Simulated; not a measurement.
Start from `O=CSB[SiH3]` and change one atom or group to get `BSC=O`.

PBE0-D4/def2-TZVP geometries, multiplicity 1. Each molecule was computed in one conformer, which needn't be the lowest.

| property | `O=CSB[SiH3]` |
| --- | --- |
| LUMO energy (PBE0/def2-TZVPP) / eV | -2.43 |
| HOMO–LUMO gap (ωB97M-V/def2-TZVPP) / eV | 9.79 |
| size of the dipole moment (B3LYP/def2-TZVPP) / D | 1.95 |
| HOMO–LUMO gap (PBE/def2-TZVPP) / eV | 3.24 |
| HOMO energy (B3LYP/def2-TZVPP) / eV | -7.77 |
| LUMO energy (ωB97M-V/def2-TZVPP) / eV | -0.39 |

**Question.** Give the same properties after the change, and the shifts. (Best estimate.)

**Answer.** Computed: 
```
                                        property  `BSC=O`  shift
              LUMO energy (PBE0/def2-TZVPP) / eV    -2.06   0.37
         HOMO–LUMO gap (ωB97M-V/def2-TZVPP) / eV    10.43   0.64
size of the dipole moment (B3LYP/def2-TZVPP) / D     2.03   0.08
             HOMO–LUMO gap (PBE/def2-TZVPP) / eV     3.67   0.43
             HOMO energy (B3LYP/def2-TZVPP) / eV    -7.95  -0.18
           LUMO energy (ωB97M-V/def2-TZVPP) / eV     0.01   0.40
```

With PBE0 the HOMO falls by 0.20 eV and the LUMO rises by 0.37 eV, so the gap widens by about 0.57 eV. PBE moves the HOMO by -0.14 eV and ωB97M-V by -0.24 eV. Dipoles are sizes alone; their direction can turn.

B3LYP here is the variant with VWN-RPA as its local correlation; programs differ in this.

Positive LUMOs are unbound, so they and the gaps depend on the basis.

Wall times of runs on species here (7 to 10 atoms): PBE0-D4/def2-TZVPP single point (2 runs), 1.6 to 2.4 s each on 2 to 4 threads; wB97M-V/def2-TZVPP single point (2 runs), 4.7 to 9 s each on 2 to 4 threads; PBE0-D4/def2-TZVP relaxation (2 runs), 16 to 28 s each on 2 to 4 threads; PBE0-D4/def2-TZVP vibrational analysis, 78 s on 2 threads. They ran on AMD EPYC 9R45 or Arm Neoverse V1. The hosts were shared, so the times are rough. The program was a development build.
